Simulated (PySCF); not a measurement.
# Computed vibrations of Pr(CN)3

Pr(CN)3 (singlet in the valence; each metal's 4f electrons, 2 of them, lie in its core potential, out of spins and levels). PySCF 2.14.0, RKS PBE0, Pr lcecp-1-SVP with ECP48, C def2-SVP, N def2-SVP; non-relativistic Hamiltonian with scalar-relativistic core potentials where named; density fitting; no spin-orbit coupling. Central differences of gradients.

```xyz
7

Pr    0.0000    0.0000    0.0000
C     2.4430    0.0000    0.0000
N     3.6100    0.0000    0.0000
C    -1.2215    2.1157    0.0000
N    -1.8050    3.1264    0.0000
C    -1.2215   -2.1157    0.0000
N    -1.8050   -3.1264    0.0000
```

Run from Python with OMP_NUM_THREADS=2. Where DIIS fails, smearing, a level shift and second-order steps follow.
It took 42 s on 2 threads of Arm Neoverse V2, with other jobs on the host.

(1) What are the harmonic wavenumbers and infrared intensities?

(2) Is this a minimum?

An lcecp potential fixes the number of 4f electrons, so in runs with it no electron can move into or out of that shell.

## Answers

(1) Modes are labelled in D3h; negative numbers are unstable modes, those under 60 cm⁻¹ near the noise; a finer grid moves soft modes by up to 10 cm⁻¹.
| cm⁻¹ | km/mol | symmetry |
| --- | --- | --- |
| -32 | – | a2'' |
| 48 | 9.4 | e' |
| 48 | 9.4 | e' |
| 94 | 4.7 | a2'' |
| 116 | 0.0 | e'' |
| 116 | 0.0 | e'' |
| 134 | 0.0 | a2' |
| 218 | 0.1 | e' |
| 218 | 0.1 | e' |
| 331 | 0.0 | a1' |
| 360 | 156.5 | e' |
| 360 | 156.5 | e' |
| 2276 | 129.7 | e' |
| 2276 | 129.7 | e' |
| 2279 | 0.0 | a1' |

(2) Probably not: 1 unstable, though so soft as to be near the noise; the lowest moves the atoms so:
```
Pr   0.00  0.00 -0.22
C    0.00  0.00  0.39
N    0.00  0.00  0.41
C    0.00  0.00  0.39
N    0.00  0.00  0.41
C    0.00  0.00  0.39
N    0.00  0.00  0.41
```
